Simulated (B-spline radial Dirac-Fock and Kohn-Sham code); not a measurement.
# Ionisation cross sections of Lr by electron impact

System: the free lawrencium atom, configuration 1s2 2s2 2p6 3s2 3p6 3d10 4s2 4p6 4d10 4f14 5s2 5p6 5d10 5f14 6s2 6p6 7s2 7p1.

Input of the calculation (task.json; shells as n, l, electrons):

```json
{"items": [{
  "Z": 103,
  "q": 0,
  "cfg": [[1, 0, 2], [2, 0, 2], [2, 1, 6], [3, 0, 2], [3, 1, 6], [3, 2, 10], [4, 0, 2], [4, 1, 6], [4, 2, 10], [4, 3, 14], [5, 0, 2], [5, 1, 6], [5, 2, 10], [5, 3, 14], [6, 0, 2], [6, 1, 6], [7, 0, 2], [7, 1, 1]],
  "A": 266,
  "rrms": 5.9465,
  "do": "impact",
  "T": [10.0, 15.0, 20.0, 30.0, 40.0, 50.0, 70.0, 100.0, 150.0, 200.0, 300.0, 500.0, 1000.0, 2000.0, 3000.0, 5000.0, 10000.0, 15000.0, 20000.0, 30000.0, 50000.0, 100000.0, 200000.0, 300000.0, 1000000.0],
  "ie": 4.96
}]}
```

Run with: `python xray2_run.py task.json out`

These are calculated numbers from a radial finite-basis atomic code; the model is the relativistic binary-encounter-Bethe (RBEB) model with Dirac-Fock orbital kinetic energies; direct ionisation only. For shells bound by less than 100 eV the term U + B of the denominator is divided by n when n is 3 or more, and by 2 for n = 1, 2 in singly charged ions. Excitation-autoionisation and multiple ionisation are left out; it is a semi-empirical estimate, least reliable for totals near the maximum.

Orbital inputs (open shells are filled statistically over j, and the NIST value is set on the highest orbital of the configuration average):

```tsv
subshell	N	B (eV)	source of B	U (eV)
1s	2	154189.2	Dirac-Fock −ε	253769.6
2s	2	30337.0	Dirac-Fock −ε	65901.1
2p1/2	2	29358.2	Dirac-Fock −ε	66082.7
2p3/2	4	22522.1	Dirac-Fock −ε	35562.1
3s	2	8021.9	Dirac-Fock −ε	20917.7
3p1/2	2	7570.8	Dirac-Fock −ε	20764.0
3p3/2	4	5936.4	Dirac-Fock −ε	12980.0
3d3/2	4	5244.0	Dirac-Fock −ε	12719.5
3d5/2	6	4939.6	Dirac-Fock −ε	11482.9
4s	2	2225.2	Dirac-Fock −ε	7320.1
4p1/2	2	2012.8	Dirac-Fock −ε	7133.1
4p3/2	4	1558.3	Dirac-Fock −ε	4779.1
4d3/2	4	1226.4	Dirac-Fock −ε	4480.2
4d5/2	6	1146.7	Dirac-Fock −ε	4092.3
4f5/2	6	709.7	Dirac-Fock −ε	3685.6
4f7/2	8	687.5	Dirac-Fock −ε	3552.7
5s	2	541.1	Dirac-Fock −ε	2393.0
5p1/2	2	449.9	Dirac-Fock −ε	2235.0
5p3/2	4	330.6	Dirac-Fock −ε	1515.3
5d3/2	4	195.8	Dirac-Fock −ε	1252.2
5d5/2	6	177.8	Dirac-Fock −ε	1133.9
5f5/2	6	25.12	Dirac-Fock −ε	663.5
5f7/2	8	22.21	Dirac-Fock −ε	621.8
6s	2	86.48	Dirac-Fock −ε	569.5
6p1/2	2	55.90	Dirac-Fock −ε	470.0
6p3/2	4	35.30	Dirac-Fock −ε	268.7
7s	2	8.44	Dirac-Fock −ε	55.46
7p1/2	0.33	5.92	NIST ionisation energy + computed splitting	25.47
7p3/2	0.67	4.96	NIST ionisation energy	16.42
```

Inner-shell cross sections in barn (the model is not trusted for the total of d- and f-block atoms):

```
T (eV)      K    L1     L2    L3    M4    M5
  5000      –     –      –     –     –  22.5
 10000      –     –      –     –   866  1610
 15000      –     –      –     –  1270  2250
 20000      –     –      –     –  1430  2490
 30000      –     –  0.361  23.7  1500  2560
 50000      –  10.5   11.8  65.8  1400  2340
100000      –  22.2   23.8  95.2  1130  1860
200000  0.202  27.4   29.0   101   891  1450
300000  0.709  29.0   30.5   101   795  1290
 1e+06   2.52  34.7   36.2   111   711  1150
```
